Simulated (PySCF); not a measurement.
Species: C4H9F3Si2.
Numbering: `[F:1][C:2]([F:3])([F:4])[Si@H:5]1[CH2:6][CH2:7][CH2:8][SiH2:9]1` (hydrogens: H10 on Si5; H11, H12 on C6; H13, H14 on C7; H15, H16 on C8; H17, H18 on Si9)

The same species was optimised twice, with GFN2-xTB and with PBE0-D3(BJ)/def2-SVP (PySCF), and the same property calculations (PySCF, gas phase) were run on both structures.

| coordinate | GFN2-xTB | PBE0-D3(BJ)/def2-SVP | change |
| --- | --- | --- | --- |
| Si5–Si9 (Å) | 2.319 | 2.339 | +0.020 |
| C2–Si5 (Å) | 1.951 | 1.935 | -0.016 |
| C8–Si9 (Å) | 1.918 | 1.906 | -0.012 |
| Si5–C6 (Å) | 1.911 | 1.901 | -0.010 |
| F1–C2 (Å) | 1.350 | 1.340 | -0.010 |
| C6–C7 (Å) | 1.531 | 1.537 | +0.006 |
| C7–C8 (Å) | 1.531 | 1.536 | +0.005 |
| C2–F3 (Å) | 1.348 | 1.343 | -0.005 |
| C2–F4 (Å) | 1.352 | 1.348 | -0.004 |
| C2–Si5–Si9 (°) | 114.8 | 112.1 | -2.7 |
| F4–C2–Si5 (°) | 112.4 | 110.2 | -2.2 |
| C2–Si5–C6 (°) | 106.6 | 108.6 | +2.0 |
| Si5–C6–C7 (°) | 107.8 | 109.2 | +1.4 |
| F1–C2–F3 (°) | 106.0 | 107.2 | +1.2 |
| F1–C2–F4 (°) | 105.9 | 107.0 | +1.1 |
| F3–C2–Si5 (°) | 113.7 | 112.7 | -1.0 |
| C7–C8–Si9 (°) | 109.8 | 108.8 | -1.0 |
| F1–C2–Si5–C6 (°) | 175 | -172 | +13 |

Rotational constants: A = 1963, B = 750.0, C = 653.6 MHz (GFN2-xTB) against A = 1938, B = 771.2, C = 672.6 MHz (PBE0-D3(BJ)/def2-SVP). Point groups within 0.08 Å: C1 and C1.

On the GFN2-xTB structure: HOMO (eV) -8.13 [PBE0/pcSseg-1]; LUMO (eV) -0.60 [PBE0/pcSseg-1]; dipole (D) 3.14 [PBE0/pcSseg-1]; GIAO shielding of F1/F3/F4 (mean) (ppm) 240.8 [PBE0/pcSseg-1]; GIAO shielding of C2 (ppm) 45.2 [PBE0/pcSseg-1]; GIAO shielding of Si5 (ppm) 378.5 [PBE0/pcSseg-1]; GIAO shielding of C6 (ppm) 170.8 [PBE0/pcSseg-1]; GIAO shielding of C7 (ppm) 159.2 [PBE0/pcSseg-1]; GIAO shielding of C8 (ppm) 172.4 [PBE0/pcSseg-1]; GIAO shielding of Si9 (ppm) 421.8 [PBE0/pcSseg-1].

Q: What do these properties become on the PBE0-D3(BJ)/def2-SVP structure?

A: 
| property | level | on GFN2-xTB | on PBE0-D3(BJ)/def2-SVP | change |
| --- | --- | --- | --- | --- |
| HOMO (eV) | PBE0/pcSseg-1 | -8.13 | -7.91 | +0.22 |
| LUMO (eV) | PBE0/pcSseg-1 | -0.60 | -0.27 | +0.33 |
| dipole (D) | PBE0/pcSseg-1 | 3.14 | 2.79 | -0.35 |
| energy, GFN2-xTB geometry as zero (kcal/mol) | PBE0/pcSseg-1 | 0.0 | -2.2 | -2.2 |
| GIAO shielding of F1/F3/F4 (mean) (ppm) | PBE0/pcSseg-1 | 240.8 | 245.6 | +4.8 |
| GIAO shielding of C2 (ppm) | PBE0/pcSseg-1 | 45.2 | 47.5 | +2.3 |
| GIAO shielding of Si5 (ppm) | PBE0/pcSseg-1 | 378.5 | 378.8 | +0.3 |
| GIAO shielding of C6 (ppm) | PBE0/pcSseg-1 | 170.8 | 172.4 | +1.6 |
| GIAO shielding of C7 (ppm) | PBE0/pcSseg-1 | 159.2 | 157.8 | -1.4 |
| GIAO shielding of C8 (ppm) | PBE0/pcSseg-1 | 172.4 | 172.6 | +0.2 |
| GIAO shielding of Si9 (ppm) | PBE0/pcSseg-1 | 421.8 | 417.5 | -4.3 |

The heavy atoms differ by 0.146 Å rms after alignment. Among bonds between heavy atoms Si5–Si9 changes most (+0.020 Å). Changes are differences of the printed values. Neither structure is proved a minimum here.

Wall times with 18 atoms in the input: PBE0/pcSseg-1 NMR shielding (2 runs), 1.9 to 2 min each; PBE0-D3(BJ)/def2-SVP geometry optimisation, 8 min. They ran on one thread of Intel Xeon at 2.5 GHz. This isn't a like-for-like benchmark. The hosts were shared with other jobs, which can slow a run.
